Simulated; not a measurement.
Results of a calculation; reference values are marked as such.
Species: Cs2+. Configuration: [Kr] 4d10 5s2 5p5.

Level of theory: Dirac Kohn-Sham, PBEsol, spin-unpolarised, spherical densities, finite nucleus; open shells are shared between the two j in proportion to 2j + 1; Fermi nuclear charge, rms radius 4.8041 fm (a radial shooting solver on a logarithmic mesh with Libxc functionals).

Energy parts (eV):
| part | energy |
|---|---|
| total | -211863.50 |
| kinetic | 225584.97 |
| electron-nucleus | -514376.43 |
| Hartree | 82071.26 |
| exchange-correlation | -5143.30 |

Orbitals (lengths in bohr, moments of r in powers of bohr; r(max) is where P^2 peaks):
| orbital | occ. | eigenvalue (eV) | <r> | r(max) |
|---|---|---|---|---|
| 1s1/2 | 2 | -35768.64 | 0.02612 | 0.01679 |
| 2s1/2 | 2 | -5623.464 | 0.1117 | 0.09506 |
| 2p1/2 | 2 | -5292.332 | 0.09405 | 0.07271 |
| 2p3/2 | 4 | -4940.320 | 0.09994 | 0.07769 |
| 3s1/2 | 2 | -1182.434 | 0.2989 | 0.2728 |
| 3p1/2 | 2 | -1044.015 | 0.2888 | 0.2593 |
| 3p3/2 | 4 | -976.5657 | 0.3006 | 0.2703 |
| 3d3/2 | 4 | -733.0335 | 0.2714 | 0.2185 |
| 3d5/2 | 6 | -718.7075 | 0.2751 | 0.2217 |
| 4s1/2 | 2 | -236.7281 | 0.6947 | 0.6429 |
| 4p1/2 | 2 | -187.0400 | 0.7205 | 0.6566 |
| 4p3/2 | 4 | -173.2300 | 0.7481 | 0.6809 |
| 4d3/2 | 4 | -92.3832 | 0.8299 | 0.7162 |
| 4d5/2 | 6 | -90.0894 | 0.8402 | 0.7244 |
| 4f5/2 | 0 | -7.4946 | 2.074 | 0.9562 |
| 4f7/2 | 0 | -7.3982 | 2.111 | 0.9672 |
| 5s1/2 | 2 | -42.6399 | 1.704 | 1.531 |
| 5p1/2 | 1.66667 | -30.0557 | 1.931 | 1.699 |
| 5p3/2 | 3.33333 | -28.2239 | 2.009 | 1.768 |
| 5d3/2 | 0 | -12.3506 | 2.914 | 2.423 |
| 5d5/2 | 0 | -12.1864 | 2.948 | 2.453 |
| 6s1/2 | 0 | -11.7768 | 4.049 | 3.738 |

The highest occupied level is 5p3/2 at -28.224 eV. The electron density at the nucleus is 2.958e+05 e/bohr^3.

Cost: the calculation behind this took 0.14 s of wall time on one thread of Arm Neoverse V2. The host was shared with other jobs, which can slow a run.
